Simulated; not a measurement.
Results of a calculation; reference values are marked as such.
The lawrencium ion Lr4+ is in [Rn] 5f(5/2: 6, 7/2: 7). Level of theory: Dirac Kohn-Sham, PBE, spin-unpolarised, spherical densities, finite nucleus; Fermi nuclear charge, rms radius of each element as measured or else 0.836 A^(1/3) + 0.57 fm (a radial shooting solver on a logarithmic mesh with Libxc functionals). Sub-shells are occupied by j as written (lower j first in brackets). One electron is removed from 5f7/2, 6p1/2, 5f5/2, 6p3/2 in turn, with full relaxation. Which removal costs least, and what does each cost?

Answer. 5f7/2 62.606 eV; 5f5/2 65.532 eV; 6p3/2 73.020 eV; 6p1/2 93.890 eV. The 5f7/2 electron leaves first.

Run times: 5 timed runs behind this took 0.2 to 0.24 s of wall time each (median 0.2 s), on one thread (processor not recorded).
